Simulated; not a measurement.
Values are calculated unless marked as measured or tabulated.
Ionisation ladder of fermium, from Fm66+ to Fm87+. Each ion is in the ground configuration listed by NIST, and IE = E(next ion) - E(this ion). Level of theory: scalar-relativistic Kohn-Sham, PBE, spin-polarised, spherical densities, finite nucleus; open shells are filled with parallel spins first (spin-orbit coupling, left out, can overturn this in heavy ions); Fermi nuclear charge, rms radius 5.89 fm (estimated from 0.836 A^(1/3) + 0.57 fm) (a radial shooting solver on a logarithmic mesh with Libxc functionals).

species      configuration  E (hartree)  IE, Delta-SCF (eV)  -e(HOMO) (eV)     HOMO  <r> HOMO (bohr)  IE, NIST (eV)    kind  error (eV)
Fm66+    [Ar] 3d10 4s2 4p4  -30851.0735              4876.1         4839.7  4p down            0.269           4760  theory      +116.1
Fm67+    [Ar] 3d10 4s2 4p3  -30671.8819              4980.7         4942.7    4p up            0.268           4840  theory      +140.7
Fm68+    [Ar] 3d10 4s2 4p2  -30488.8435              5064.1         5026.4    4p up            0.267           5420  theory      -355.9
Fm69+    [Ar] 3d10 4s2 4p1  -30302.7411              5146.5         5109.3    4p up            0.266           5510  theory      -363.5
Fm70+        [Ar] 3d10 4s2  -30113.6113              5794.7         5754.9       4s            0.251           5760  theory       +34.7
Fm71+        [Ar] 3d10 4s1  -29900.6592              5891.1         5850.9    4s up            0.251           5860  theory       +31.1
Fm72+            [Ar] 3d10  -29684.1646              9316.7         9229.4       3d            0.120           9200  theory      +116.7
Fm73+             [Ar] 3d9  -29341.7836              9505.2         9417.5  3d down            0.120           9370  theory      +135.2
Fm74+             [Ar] 3d8  -28992.4722              9694.6         9606.5  3d down            0.119           9570  theory      +124.6
Fm75+             [Ar] 3d7  -28636.2010              9884.6         9796.2  3d down            0.119           9770  theory      +114.6
Fm76+             [Ar] 3d6  -28272.9478             10074.9         9986.4  3d down            0.118           9970  theory      +104.9
Fm77+             [Ar] 3d5  -27902.7008             10320.2        10228.6    3d up            0.117          10160  theory      +160.2
Fm78+             [Ar] 3d4  -27523.4411             10517.0        10425.0    3d up            0.116          10660  theory      -143.0
Fm79+             [Ar] 3d3  -27136.9484             10714.6        10622.2    3d up            0.116          10860  theory      -145.4
Fm80+             [Ar] 3d2  -26743.1946             10912.7        10820.0    3d up            0.115          11080  theory      -167.3
Fm81+             [Ar] 3d1  -26342.1592             11111.1        11018.4    3d up            0.115          11280  theory      -168.9
Fm82+                 [Ar]  -25933.8322             12252.8        12174.2       3p            0.127          11850  theory      +402.8
Fm83+         [Ne] 3s2 3p5  -25483.5490             12429.0        12350.9  3p down            0.127          12020  theory      +409.0
Fm84+         [Ne] 3s2 3p4  -25026.7922             12602.0        12525.3  3p down            0.126          12220  theory      +382.0
Fm85+         [Ne] 3s2 3p3  -24563.6768             12830.5        12748.9    3p up            0.126          12390  theory      +440.5
Fm86+         [Ne] 3s2 3p2  -24092.1634             13009.7        12928.6    3p up            0.125          14180  theory     -1170.3
Fm87+         [Ne] 3s2 3p1  -23614.0640             13185.7        13106.0    3p up            0.125          14400  theory     -1214.3

Reference values: NIST Atomic Spectra Database (exp. = measured, semi-emp. = semi-empirical, theory = theoretical value adopted there). The ionisation energy per charge of the ion left behind rises most, in proportion, at Fm72+ ([Ar] 3d10), from 81.821 to 127.63 eV. Open shells are spherical and high-spin; term and fine-structure splittings are not resolved. Spin-orbit splitting is averaged out at the scalar-relativistic level.

Run times: 23 timed runs behind this needed 0.12 to 0.2 s of wall time each (median 0.15 s), on one thread (processor not recorded).
